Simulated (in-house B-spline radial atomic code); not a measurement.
Checks on a self-consistent run for the mendelevium ion Md⁵⁺, [Xe] 4f14 (5d3/2)4 (5d5/2)5 (5f5/2)2 (5f7/2)8 6s2 6p6 10s1. Level of theory: Dirac-Hartree-Fock, average of the jj configuration, Fermi nucleus of rms radius 5.89206 fm; calculated with a B-spline radial code for spherical atoms.

```csv
orbital,q,ε (Eh),<1/r>,<r²>,small-component weight
1s1/2,2,-5393.54102,146.357,0.000198893,0.15893
2s1/2,2,-1055.41505,37.8735,0.00288,0.038221
2p1/2,2,-1020.49984,37.8883,0.00193994,0.038462
2p3/2,4,-793.97109,25.4029,0.00309203,0.031131
3s1/2,2,-280.09858,13.6092,0.0187112,0.013305
3p1/2,2,-264.06696,13.5239,0.0166486,0.013283
3p3/2,4,-210.16276,10.2172,0.0226339,0.011137
3d3/2,4,-185.46566,10.0999,0.0168222,0.010994
3d5/2,6,-175.29279,9.50169,0.0183928,0.010485
4s1/2,2,-79.37183,5.82362,0.0851291,0.0049804
4p1/2,2,-71.87702,5.71604,0.0839477,0.0048837
4p3/2,4,-57.00455,4.61555,0.108613,0.0041099
4d3/2,4,-45.24682,4.4361,0.105555,0.0038763
4d5/2,6,-42.60365,4.2215,0.113423,0.003681
4f5/2,6,-27.09567,3.97619,0.101952,0.0033176
4f7/2,8,-26.42262,3.90354,0.105006,0.003249
5s1/2,2,-21.48036,2.62723,0.348429,0.0017077
5p1/2,2,-18.24909,2.52005,0.369902,0.001611
5p3/2,4,-14.38413,2.10701,0.475848,0.001322
5d3/2,4,-9.48946,1.89744,0.565468,0.0011105
5d5/2,5,-9.11589,1.81332,0.610263,0.0010439
5f5/2,2,-3.63374,1.40858,0.98999,0.00066562
5f7/2,8,-3.55407,1.37193,1.03542,0.00063482
6s1/2,2,-5.63060,1.15061,1.54927,0.00046602
6p1/2,2,-4.45213,1.0583,1.79843,0.00040468
6p3/2,4,-3.67645,0.894323,2.35297,0.00031286
10s1/2,1,-0.46961,0.140487,103.272,1.9183e-05
```

Electron-electron repulsion V_ee = 12309.8537 hartree.

(1) What total energy follows from the eigenvalues?

(2) Does the Dirac virial theorem hold?

(3) What diamagnetic shielding (Lamb formula) and susceptibility (Langevin formula) do the radii give?

Results:

(1) The eigenvalues count the repulsion twice, so E = Σqε - V_ee = -23470.051 - 12309.854 = -35779.905 hartree; the run printed -35779.905.

(2) For a point nucleus E = -2c²Σq·w, with w the small-component weight. Here Σq·w = 0.95102 and c = 137.0360, so the ratio E/(-2c²Σq·w) is 1.001726; the finite nucleus accounts for the departure from 1.

(3) σ = (α²/3)Σq<1/r> = 935.401/(3·137.036²) = 16604 ppm, and χ = -0.79199×10⁻⁶·Σq<r²> = -112.5×10⁻⁶ cm³/mol with Σq<r²> = 141.98 bohr². Both are non-relativistic formulas without the paramagnetism of open shells; for so heavy an element the full relativistic shielding is larger by tens of per cent and can be twice as large.

Time and hardware: the run behind this needed 1.4 s of wall time on one thread (processor not recorded).
